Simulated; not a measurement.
Results of a calculation; reference values are marked as such.
Exchange energies: the exact (Fock) value of the Kohn-Sham orbitals and density-functional approximations, as 100 (|E| - |E exact|)/|E exact|, negative where the magnitude is too small. Species: Fr [Rn] 7s1; Ba [Xe] 6s2; At2+ [Hg] 6p3; Zr7+ [Ar] 3d10 4s2 4p3. Level of theory: non-relativistic Kohn-Sham, r2SCAN, spin-polarised, spherical densities, point nucleus; meta-GGA in the generalised Kohn-Sham scheme (a radial shooting solver on a logarithmic mesh with Libxc functionals). Every spin shell is full or empty, so the densities are truly spherical. Functionals are evaluated on that one density, not self-consistently.

\begin{tabular}{lrrrr}
functional & Fr & Ba & At2+ & Zr7+ \\ \hline
exact (hartree) & -394.372 & -189.075 & -379.824 & -107.657 \\
LDA & -3.72 & -4.66 & -3.75 & -5.45 \\
PBEsol & -1.79 & -2.20 & -1.80 & -2.51 \\
revPBE & -0.31 & -0.31 & -0.30 & -0.27 \\
RPBE & -0.28 & -0.26 & -0.27 & -0.20 \\
PW91 & -0.01 & -0.02 & 0.00 & -0.03 \\
OPTX & +1.93 & +1.32 & +1.92 & +0.97 \\
AM05 & -3.54 & -4.37 & -3.56 & -5.00 \\
G96 & +0.42 & +0.34 & +0.43 & +0.31 \\
TPSS & -0.49 & -0.34 & -0.48 & -0.19 \\
SCAN & +0.01 & +0.13 & +0.02 & +0.21 \\
r2SCAN & -0.23 & -0.14 & -0.21 & -0.07 \\
MVS & +0.04 & +0.05 & +0.06 & +0.02 \\
\end{tabular}

Cost: 4 timed runs behind this needed 0.27 to 0.46 s of wall time each, on one thread (processor not recorded).
